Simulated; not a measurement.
Reactions of `BBO[SiH](C)F`.

Gas-phase electronic energies from the program, PBE0-D4/def2-TZVP geometries. CCSD(T)/CBS is the MP2 limit (def2-TZVPP, def2-QZVPP) plus CCSD(T) − MP2 in def2-TZVPP, frozen cores. This one scheme is used for every species. Functionals use def2-TZVPP. B3LYP here is the variant with VWN-RPA as its local correlation; programs differ in this. One conformer a species, not always the lowest.

| reaction | HF/CBS(def2) (kJ/mol) | B3LYP-D4 (kJ/mol) |
| --- | --- | --- |
| `BBO[SiH](C)F` + `NB[SiH2]Cl` → `B[SiH](Cl)BN` + `BO[SiH](C)F` | -4 | -14 |
| `BBO[SiH](C)F` + CH₃OH → `CO[SiH](C)F` + `BBO` | -4 | -10 |
| `BBO[SiH](C)F` + `N[SiH2]F` → `C[SiH](F)N[SiH2]F` + `BBO` | 45 | 33 |
| `BBO[SiH](C)F` + `OCS` → `BSCO` + `BO[SiH](C)F` | -122 | -136 |
| `BBO[SiH](C)F` + `[OH][Al]([OH])[F]` → `B[O][Al]([OH])[F]` + `BO[SiH](C)F` | -179 | -165 |
| `BBO[SiH](C)F` + `N[SiH]1CN1` → `BN[SiH]1CN1` + `BO[SiH](C)F` | -158 | -161 |
| `BBO[SiH](C)F` + `C=CN[SiH3]` → `BN([SiH3])C=C` + `BO[SiH](C)F` | -146 | -156 |
| `BBO[SiH](C)F` + `OC[SiH2]Cl` → `BOC[SiH2]Cl` + `BO[SiH](C)F` | -178 | -173 |
| `BBO[SiH](C)F` + `BO` → `BO[SiH](C)F` + `BBO` | 0 | 2 |

Q: Give the CCSD(T)/CBS values in the same order. (Estimate.)

A: the program gave: -16, -8, 32, -137, -161, -161, -161, -171, 2 kJ/mol.

Largest T1 diagnostic: 0.014, for `BSCO`.

Wall times of runs on species here: PBE0-D4/def2-TZVP vibrational analysis (17 runs), 13 s to 5.3 min each. They ran on 2 to 4 threads of various AMD EPYC, Arm Neoverse and Intel Xeon processors (where recorded), plus one NVIDIA H100 GPU for 3 of the runs. Some shared hosts and GPUs; development build.
